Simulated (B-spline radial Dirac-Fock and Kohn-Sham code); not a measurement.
# The free hassium atom: differential elastic cross section for electrons at 612 eV

Level of theory: relativistic (Dirac) partial waves in the static field of the Dirac-Fock atom with Furness-McCarthy exchange, without polarisation or absorption potentials; a radial atomic solver.

Input of the calculation (task.json; shells as n, l, electrons):

```json
{"items": [{
  "Z": 108,
  "q": 0,
  "cfg": [[1, 0, 2], [2, 0, 2], [2, 1, 6], [3, 0, 2], [3, 1, 6], [3, 2, 10], [4, 0, 2], [4, 1, 6], [4, 2, 10], [4, 3, 14], [5, 0, 2], [5, 1, 6], [5, 2, 10], [5, 3, 14], [6, 0, 2], [6, 1, 6], [6, 2, 6], [7, 0, 2]],
  "A": 269,
  "rrms": 5.9666,
  "do": "elastic",
  "energies": [[612.0, 0]],
  "theta": [5, 10, 15, 20, 25, 30, 35, 40, 45, 50, 55, 60, 65, 70, 75, 80, 85, 90, 95, 100, 105, 110, 115, 120, 125, 130, 135, 140, 145, 150, 155, 160, 165, 170, 175]
}]}
```

Launch: `python xray2_run.py task.json out`

```
θ (°)  dσ/dΩ (Å²/sr)  Sherman function
    5           23.4            -0.002
   10           6.93            -0.007
   15           1.86            -0.002
   20          0.945             0.035
   25          0.764             0.064
   30          0.567             0.073
   35          0.315             0.067
   40          0.110            -0.005
   45         0.0282            -0.479
   50         0.0664            -0.207
   55          0.159            -0.021
   60          0.229             0.050
   65          0.229             0.101
   70          0.163             0.165
   75         0.0757             0.279
   80         0.0155             0.497
   85         0.0101            -0.866
   90         0.0516            -0.451
   95          0.106            -0.303
  100          0.137            -0.249
  105          0.126            -0.236
  110         0.0814            -0.259
  115         0.0311            -0.355
  120        0.00310            -0.616
  125        0.00855             0.569
  130         0.0365             0.238
  135         0.0624             0.156
  140         0.0651             0.130
  145         0.0416             0.134
  150         0.0110             0.177
  155        0.00361            -0.453
  160         0.0433            -0.100
  165          0.131            -0.043
  170          0.242            -0.021
  175          0.334            -0.009
```

The total elastic cross section is 3.76 Å², the first transport cross section 0.979 Å² and the second, weighted with (3/2) sin²θ, 1.30 Å². The mean deflection is ⟨1 − cos θ⟩ = 0.260, and 11 % of the collisions scatter beyond 90°.

On this grid of angles the cross section has minima near 45°, 85°, 120°, 155°, from interference among the few low partial waves with large phase shifts.
